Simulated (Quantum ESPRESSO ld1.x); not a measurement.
Species: Mg2+. Configuration: [Ne]. Calculated with ld1.x of Quantum ESPRESSO 7.5: Dirac Kohn-Sham, PW91, spin-unpolarised, spherical densities, point nucleus.

Radial electron density D(r) = 4 pi r^2 rho(r):

```
   r/bohr * D(r) (the largest magnitude, 13.3, reaches the edge; | marks zero)
  0.01049 |    *
  0.01155 |     *
  0.01282 |      *
  0.01422 |       *
  0.01578 |         *
  0.01737 |          *
  0.01928 |            *
  0.02139 |               *
  0.02373 |                 *
  0.02612 |                    *
  0.02899 |                       *
  0.03216 |                          *
  0.03569 |                              *
  0.03929 |                                 *
  0.04359 |                                     *
  0.04837 |                                         *
  0.05367 |                                             *
  0.05908 |                                                *
  0.06555 |                                                  *
  0.07274 |                                                     *
  0.08071 |                                                      *
  0.08884 |                                                      *
  0.09858 |                                                     *
   0.1094 |                                                   *
   0.1214 |                                                 *
   0.1336 |                                              *
   0.1482 |                                          *
   0.1645 |                                      *
   0.1825 |                                  *
   0.2009 |                                *
   0.2229 |                              *
   0.2474 |                              *
   0.2745 |                               *
   0.3021 |                                 *
   0.3352 |                                    *
    0.372 |                                       *
   0.4128 |                                          *
   0.4543 |                                            *
   0.5041 |                                             *
   0.5594 |                                            *
   0.6207 |                                         *
   0.6832 |                                     *
   0.7581 |                                *
   0.8412 |                          *
   0.9334 |                    *
    1.027 |               *
     1.14 |           *
    1.265 |       *
    1.404 |    *
    1.545 |  *
    1.714 | *
    1.902 |*
    2.111 *
    2.324 *
    2.578 *
```

D(r) has 2 maxima, at r = 0.0874, 0.500 bohr, and minima at 0.240 bohr, inside which lie 2.21 electrons.

Run time: the run behind this needed 0.64 s on one thread of Intel Xeon at 2.6 GHz. The host was shared with other jobs, which can slow a run.
